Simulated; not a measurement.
Values are calculated unless marked as measured or tabulated.
Hg4+, 76 electrons, occupied as [Xe] 4f14 5d8. Code: a radial shooting solver on a logarithmic mesh with Libxc functionals. Model: Dirac Kohn-Sham, LDA (Slater exchange, Perdew-Wang correlation), spin-unpolarised, spherical densities, point nucleus; open shells are shared between the two j in proportion to 2j + 1.

Spin-orbit splittings of the eigenvalues, e(l+1/2) - e(l-1/2), with zeta = 2 splitting/(2l+1) and mean radii in bohr:

2p: occ. 6; splitting (eV) 1946; zeta (eV) 1297; <r> j=l-1/2 0.05694; <r> j=l+1/2 0.06561
3p: occ. 6; splitting (eV) 431.0; zeta (eV) 287.3; <r> j=l-1/2 0.1705; <r> j=l+1/2 0.1864
3d: occ. 10; splitting (eV) 92.40; zeta (eV) 36.96; <r> j=l-1/2 0.1622; <r> j=l+1/2 0.1670
4p: occ. 6; splitting (eV) 104.3; zeta (eV) 69.56; <r> j=l-1/2 0.4012; <r> j=l+1/2 0.4357
4d: occ. 10; splitting (eV) 19.45; zeta (eV) 7.781; <r> j=l-1/2 0.4426; <r> j=l+1/2 0.4538
4f: occ. 14; splitting (eV) 4.203; zeta (eV) 1.201; <r> j=l-1/2 0.4787; <r> j=l+1/2 0.4854
5p: occ. 6; splitting (eV) 18.91; zeta (eV) 12.60; <r> j=l-1/2 0.9619; <r> j=l+1/2 1.053
5d: occ. 8; splitting (eV) 2.240; zeta (eV) 0.8961; <r> j=l-1/2 1.318; <r> j=l+1/2 1.357
5f: occ. 0; splitting (eV) 0.06747; zeta (eV) 0.01928; <r> j=l-1/2 2.927; <r> j=l+1/2 2.946
6p: occ. 0; splitting (eV) 3.015; zeta (eV) 2.010; <r> j=l-1/2 2.367; <r> j=l+1/2 2.548
6d: occ. 0; splitting (eV) 0.3868; zeta (eV) 0.1547; <r> j=l-1/2 3.377; <r> j=l+1/2 3.439

Time and hardware: the calculation behind this took 0.26 s on one thread (processor not recorded).
